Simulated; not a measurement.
`BC(N)=O` + `[SiH3]C[AsH2]` → `B[AsH]C[SiH3]` + `NC=O`  (ligand exchange at a B–C bond)

Isolated molecules relaxed with PBE0-D4/def2-TZVP; ΔE leaves out vibrations. CCSD(T)/CBS is the MP2 limit (def2-TZVPP, def2-QZVPP) plus CCSD(T) − MP2 in def2-TZVPP, frozen cores. This one scheme is used for every species. Functionals use def2-TZVPP. For As outer-core shells are correlated without core-valence functions, which leaves a few kJ/mol of doubt a bond. Scalar relativity is left out up to krypton. One conformer a species, not always the lowest. Close contacts that the SMILES don't draw, and that count in the energies: O···B 1.68 Å in `BC(N)=O`.

| species | PBE0-D4 energy (Eh) |
| --- | --- |
| `BC(N)=O` | -195.18317 |
| `[SiH3]C[AsH2]` | -2567.25310 |
| `B[AsH]C[SiH3]` | -2592.65743 |
| `NC=O` | -169.78091 |

(1) Work out ΔE.

Largest T1 diagnostic among the species: 0.016.

## Answers

(1) ΔE = (-2592.65743) + (-169.78091) − (-195.18317) − (-2567.25310) = -0.00207 Eh = -5.4 kJ/mol. CCSD(T)/CBS gives -13.8 kJ/mol.

The D4 term adds −3.5 kJ/mol with B3LYP and −2.0 kJ/mol with PBE0; it sums over pairs of atoms, weighted by their polarisabilities, and B3LYP, whose exchange is more repulsive, gets the larger term. From PBE to PBE0 (25 % exact exchange), in def2-TZVPP and without D4, ΔE moves by −3.1 kJ/mol. In def2-TZVPP, CCSD(T) changes the Hartree–Fock value by +15.6 kJ/mol (the triples alone add +1.8 kJ/mol) and MP2 changes it by +14.8 kJ/mol.

B3LYP here is the variant with VWN-RPA as its local correlation; programs differ in this.

Wall times of runs on species here (6 to 12 atoms): PBE0-D4/def2-TZVPP single point (4 runs), 0.3 to 5.5 s each; PBE0-D4/def2-TZVP relaxation (4 runs), 1.9 s to 2.7 min each; MP2/def2-QZVPP single point (3 runs), 5.5 to 45 s each; PBE0-D4/def2-TZVP vibrational analysis (3 runs), 7 s to 3.5 min each; CCSD(T)/def2-TZVPP single point (4 runs), 1.8 s to 2.7 min each. They ran on 2 to 4 threads of various AMD EPYC and Arm Neoverse processors. The hosts were shared, so the times are rough. The program was a development build.
